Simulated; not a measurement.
Valence configurations of Fm (all share [Rn]). All-electron calculation, Dirac Kohn-Sham, LDA (Slater exchange, Perdew-Wang correlation), spin-unpolarised, spherical densities, finite nucleus; open shells fill j = l - 1/2 first; Fermi nuclear charge, rms radius 5.89 fm (estimated from 0.836 A^(1/3) + 0.57 fm). Program: a radial shooting solver on a logarithmic mesh with Libxc functionals. Order these by energy: 5f11 7s2 7p1; 5f11.5 7s2 7p0.5; 5f10 7s2 7p2; 5f10 6d3 7s1; 5f12 7s2; 5f9 7s2 7p3; 5f12 6d1 7s1; 5f11 6d1 7s2; 5f10 6d1 7s1 7p2.

Answer. From the lowest, in eV above it: 5f12 7s2 0.000; 5f11.5 7s2 7p0.5 1.997; 5f12 6d1 7s1 3.307; 5f11 6d1 7s2 4.688; 5f11 7s2 7p1 5.376; 5f10 6d3 7s1 15.061; 5f10 7s2 7p2 16.557; 5f10 6d1 7s1 7p2 17.988; 5f9 7s2 7p3 35.707. NIST lists [Rn] 5f12 7s2 as the ground configuration; this level of theory agrees among the configurations tried. The energies are those of spherical spin-averaged densities, not of single terms. No valid solution was reached for [Rn] 5f13 7s1.

Time and hardware: 10 timed runs behind this (1 unconverged or failed) lasted 0.26 to 2.7 s of wall time each (median 0.29 s), on one thread (processor not recorded).
